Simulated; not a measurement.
A set of 12 reactions (ligand exchange), with CCSD(T)/CBS values in kJ/mol:

```json
{"reaction": "`P[SiH2][AlH][Cl]` + `PBS` → `PBSP` + `[SiH3][AlH][Cl]`", "ΔE": "22.2"}
{"reaction": "`C[SiH](Cl)[SbH2]` + H₂S → `[SH][SbH2]` + `C[SiH2]Cl`", "ΔE": "-7.8"}
{"reaction": "`F[SiH](F)N[SiH](Cl)Cl` + `[OH][GeH3]` → `Cl[SiH](Cl)[O][GeH3]` + `N[SiH](F)F`", "ΔE": "-64.0"}
{"reaction": "`[SiH3][N]([SiH3])[AlH][Cl]` + `C#C[SiH2]S` → `C#C[SiH2]S[SiH3]` + `[SiH3][NH][AlH][Cl]`", "ΔE": "-9.4"}
{"reaction": "`F[Si](F)(F)BCl` + CH₃SH → `CSBCl` + `F[SiH](F)F`", "ΔE": "-119.8"}
{"reaction": "`[BH2][GaH2]` + `C=N` → `C=[N][GaH2]` + BH₃", "ΔE": "-38.0"}
{"reaction": "`NC([SiH3])N[SiH3]` + `CC[Si]O` → `CC[Si]O[SiH3]` + `NCN[SiH3]`", "ΔE": "-121.5"}
{"reaction": "`O[SiH](Cl)[SiH2]F` + `[NH2][GeH2][OH]` → `[OH][GeH2][NH][SiH](O)Cl` + `F[SiH3]`", "ΔE": "-118.0"}
{"reaction": "`NC([SiH3])[SeH]` + `C1NCS1` → `[SiH3]N1CSC1` + `NC[SeH]`", "ΔE": "-55.9"}
{"reaction": "`C[N](C)[Y]([OH])[O][SiH3]` + `[CH3][In]([NH2])[OH]` → `[CH3][In]([NH2])[O][SiH3]` + `C[N](C)[Y]([OH])[OH]`", "ΔE": "2.2"}
{"reaction": "`[SiH3][SiH2][SiH2][GeH3]` + `N[AsH2]` → `N[AsH][SiH3]` + `[SiH3][SiH2][GeH3]`", "ΔE": "-15.8"}
{"reaction": "`[CH3][MgH]` + HCl → `[MgH][Cl]` + CH₄", "ΔE": "-224.7"}
```

Computed with an electronic-structure code on PBE0-D4/def2-TZVP structures; ΔE is electronic, products minus reactants. CBS: MP2 limit from def2 TZ/QZ plus the TZ coupled-cluster correction, frozen cores. This one scheme is used for every species. DFT in def2-TZVPP. Elements past krypton have def2 core potentials. For As, Ga, Ge, In, Mg, Sb, Se, Y outer-core shells are correlated without core-valence functions, which leaves a few kJ/mol of doubt a bond. Scalar relativity is left out up to krypton. Each species was taken in one conformer, which may not be the lowest.

Task: Give the mean, mean absolute and largest difference (level minus CCSD(T)/CBS, kJ/mol) for: r2SCAN-D4, PBE0-D4, ωB97X-V, ωB97M-V, B2PLYP, PBE, r2SCAN, HF/def2-TZVPP, SCS-MP2/def2-TZVPP, CCSD(T)/def2-TZVPP, HF/def2-QZVPP, MP2/def2-QZVPP, SCS-MP2/def2-QZVPP, HF/CBS(def2). (An estimate is asked.)

Result: The calculation gave: 
| level | mean | mean absolute | largest |
| --- | --- | --- | --- |
| r2SCAN-D4 | 0.1 | 3.3 | -7.2 |
| PBE0-D4 | 3.9 | 5.0 | 15.1 |
| ωB97X-V | 0.3 | 2.3 | 6.3 |
| ωB97M-V | -0.4 | 1.6 | 4.1 |
| B2PLYP | -3.0 | 3.6 | -7.3 |
| PBE | 6.1 | 8.0 | 28.5 |
| r2SCAN | 0.0 | 3.4 | 8.1 |
| HF/def2-TZVPP | -10.2 | 12.3 | -36.6 |
| SCS-MP2/def2-TZVPP | -4.2 | 4.7 | -10.5 |
| CCSD(T)/def2-TZVPP | 0.4 | 1.5 | -3.7 |
| HF/def2-QZVPP | -10.8 | 13.2 | -39.0 |
| MP2/def2-QZVPP | -4.1 | 4.2 | -11.6 |
| SCS-MP2/def2-QZVPP | -4.7 | 4.9 | -10.1 |
| HF/CBS(def2) | -10.8 | 13.3 | -39.3 |

The largest T1 diagnostic in the set is 0.017, for `C=[N][GaH2]` (customary mark 0.02).

CCSD(T)/CBS is a level of theory with its own doubt, and the functionals carry their triple-zeta basis error, so these figures describe this set and don't rank the functionals.

Wall-clock times of runs on species here (2 to 17 atoms): PBE0-D4/def2-TZVPP single point (48 runs), 0.2 to 9.5 s each on 2 to 8 threads, plus one NVIDIA H100 GPU for 7 of the runs; B97M-V/def2-TZVPP single point (41 runs), 0.55 to 16 s each on 2 to 8 threads, plus one NVIDIA H100 GPU for 4 of the runs; wB97M-V/def2-TZVPP single point (48 runs), 0.7 to 21 s each on 2 to 8 threads, plus one NVIDIA H100 GPU for 7 of the runs; CCSD(T)/def2-QZVPP single point (11 runs), 0.95 to 40 s each on 2 to 4 threads, plus one NVIDIA H100 GPU for one of the runs; PBE0-D4/def2-TZVP relaxation (48 runs), 0.6 s to 2.1 min each on 2 to 8 threads, plus one NVIDIA H100 GPU for 7 of the runs; PBE0-D4/def2-TZVP vibrational analysis (40 runs), 1.5 s to 3.3 min each on 2 to 8 threads, plus one NVIDIA H100 GPU for 3 of the runs. They ran on various AMD EPYC, Arm Neoverse and Intel Xeon processors (where recorded). Some hosts and some GPUs were shared with other jobs. The program was a development build.
